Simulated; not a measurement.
All-electron atom: Pr III in [Xe] 4f3. Method: scalar-relativistic Kohn-Sham, SCAN, spin-unpolarised, spherical densities, finite nucleus; meta-GGA in the generalised Kohn-Sham scheme; Fermi nuclear charge, rms radius 4.8919 fm; computed with a radial shooting solver on a logarithmic mesh with Libxc functionals.

X-ray form factor f0, the Fourier transform of the density (f0(0) = 57):

| sin(theta)/lambda (1/angstrom) | f0 (electrons) |
|---|---|
| 0.05 | 56.231 |
| 0.1 | 54.107 |
| 0.15 | 51.084 |
| 0.2 | 47.682 |
| 0.25 | 44.310 |
| 0.3 | 41.202 |
| 0.4 | 35.992 |
| 0.5 | 31.841 |
| 0.6 | 28.357 |
| 0.8 | 22.870 |
| 1 | 19.171 |
| 1.25 | 16.219 |
| 1.5 | 14.008 |
| 2 | 10.136 |

Timing: the run behind this took 0.11 s of wall time on one thread of Arm Neoverse V2. The host was shared, so the time is rough.
